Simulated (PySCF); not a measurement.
A PySCF script (with the pyscf-properties extension) for the NMR shieldings of `CCC1=CP1B(C)C`, C$_{6}$H$_{12}$BP, on a GFN2-xTB geometry:

```python
import basis_set_exchange as bse
import numpy as np
from pyscf import gto, dft
from pyscf.prop import nmr

atoms = """
C     2.160201    0.797382   -0.604922
C     2.337129   -0.069129    0.640242
C     1.080824   -0.731893    1.013198
C     0.185722   -1.055869    1.888687
P    -0.255021   -1.792444    0.214498
B    -1.402889   -0.418972   -0.486999
C    -2.233644   -0.792454   -1.775339
C    -1.578667    1.005623    0.165369
H     3.113084    1.222687   -0.910421
H     1.764802    0.195275   -1.420932
H     1.462483    1.607898   -0.409041
H     3.085671   -0.841982    0.438964
H     2.686080    0.536413    1.482357
H    -0.135200   -1.025410    2.903668
H    -2.826643    0.024767   -2.181041
H    -2.914739   -1.615251   -1.553096
H    -1.586832   -1.163126   -2.570989
H    -1.373656    1.791742   -0.561551
H    -0.956818    1.189695    1.040164
H    -2.617034    1.145725    0.467181
"""
names = dict.fromkeys(["C", "P", "B", "H"], "pcSseg-1")
basis = {el: gto.basis.parse(bse.get_basis(n, elements=[el], fmt="nwchem")) for el, n in names.items()}
mol = gto.M(atom=atoms, basis=basis, charge=0, verbose=0)
mf = dft.RKS(mol, xc="PBE0")
mf.grids.level = 2
mf.grids.alignment = dft.numint.BLKSIZE   # the property module wants whole blocks of grid points
mf.conv_tol = 1e-9
mf.kernel()

calc = nmr.RKS(mf)   # GIAO
C = mf.mo_coeff
Co = C[:, mf.mo_occ > 0]
resp = mf.gen_response(singlet=True, hermi=2)
def vind(x):   # induced exchange potential for any number of trial vectors
    d = np.einsum("pi,xij,qj->xpq", C, 2 * x.reshape(-1, C.shape[1], Co.shape[1]), Co, optimize=True)
    return np.einsum("xpq,pi,qj->xij", resp(d - d.transpose(0, 2, 1)), C, Co, optimize=True).ravel()
mo1, _ = nmr.rhf.solve_mo1(calc, with_cphf=vind)
sigma = calc.kernel(mo1)
for i, s in enumerate(sigma):   # ppm
    w = np.linalg.eigvalsh((s + s.T) / 2)
    print("%2d %-2s iso %8.1f  s11 %8.1f  s22 %8.1f  s33 %8.1f" % (i, mol.atom_pure_symbol(i), w.mean(), *w))
```

Task: What does it print?

Result: 
```
 0 C  iso    172.6  s11    162.3  s22    170.9  s33    184.7
 1 C  iso    161.1  s11    145.0  s22    166.0  s33    172.3
 2 C  iso     48.8  s11    -88.7  s22    102.8  s33    132.4
 3 C  iso     79.2  s11    -57.4  s22    133.9  s33    161.0
 4 P  iso    550.0  s11    214.8  s22    380.2  s33   1055.1
 5 B  iso     -6.4  s11    -85.0  s22    -50.2  s33    116.1
 6 C  iso    168.0  s11    137.3  s22    182.7  s33    184.1
 7 C  iso    171.7  s11    144.2  s22    178.5  s33    192.4
 8 H  iso     30.5  s11     25.8  s22     27.5  s33     38.2
 9 H  iso     30.6  s11     26.4  s22     30.1  s33     35.4
10 H  iso     31.0  s11     26.5  s22     30.2  s33     36.2
11 H  iso     29.2  s11     24.4  s22     27.0  s33     36.2
12 H  iso     28.5  s11     23.7  s22     27.7  s33     34.0
13 H  iso     24.7  s11     21.2  s22     24.5  s33     28.3
14 H  iso     30.4  s11     26.4  s22     29.7  s33     35.0
15 H  iso     30.6  s11     26.5  s22     29.5  s33     35.8
16 H  iso     30.4  s11     26.8  s22     29.7  s33     34.6
17 H  iso     31.3  s11     27.5  s22     29.8  s33     36.5
18 H  iso     30.2  s11     26.4  s22     30.3  s33     34.0
19 H  iso     31.3  s11     26.9  s22     29.2  s33     37.8
```

These numbers come from an equivalent density-fitted implementation of the same equations, which agrees with the script to about 0.01 ppm for H and up to a few tenths of a ppm for heavy atoms, so last digits may differ.

Size and cost of the density-fitted run: 203 basis functions, about 100 core-seconds.
